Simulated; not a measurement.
C2H6SeZn⁻, that is ZnMe(SeMe) with one electron more. Charge -1, multiplicity 2. Geometry PBE-D4/def2-SVP, that of the neutral singlet; atoms count from 1.

```
atom   x (Å)   y (Å)   z (Å)
 Zn1   0.328  -0.598   0.697
  C2   1.947   0.089   1.526
  H3   1.752   1.046   2.051
  H4   2.738   0.266   0.769
  H5   2.343  -0.633   2.269
 Se6  -1.594  -1.405  -0.297
  C7  -1.827   0.106  -1.567
  H8  -1.969   1.065  -1.035
  H9  -2.743  -0.117  -2.146
 H10  -0.975   0.181  -2.268
```

The highest occupied level of the charge -1 doublet lies above zero (up to 1.37 eV). By energy differences it is unbound by 0.31 eV (vertical, to the charge 0 singlet, at PBE0-D4/def2-TZVPD) and held by the finite basis.

**Question.** Estimate the Mulliken populations from the PBE0/def2-TZVPD orbitals of the program.

**Answer.** 
```tsv
atom	charge (e)	spin (α − β)	d electrons
Zn1	-0.58	0.75	10.01
C2	-0.46	-0.01	–
H3	0.09	0.00	–
H4	0.09	0.01	–
H5	0.13	0.03	–
Se6	-0.27	0.11	–
C7	-0.58	0.10	–
H8	0.11	0.10	–
H9	0.37	-0.20	–
H10	0.10	0.10	–
```
Mulliken values and Mayer orders depend strongly on the basis. With diffuse functions, as here, like atoms can get unlike values, and bond orders can come out too low or too high.

**Question.** Where does the spin sit?

**Answer.** Summed by element: Zn 0.75, C 0.09, H 0.04, Se 0.11, of 1 unpaired in all. Largest on single atoms: Zn1 0.75, H9 -0.20, Se6 0.11.

**Question.** And the Mayer bond orders between bonded heavy atoms (over 0.3)?

**Answer.** Zn1–C2 0.70 (1.94 Å); Zn1–Se6 1.20 (2.31 Å); Se6–C7 0.73 (1.99 Å).
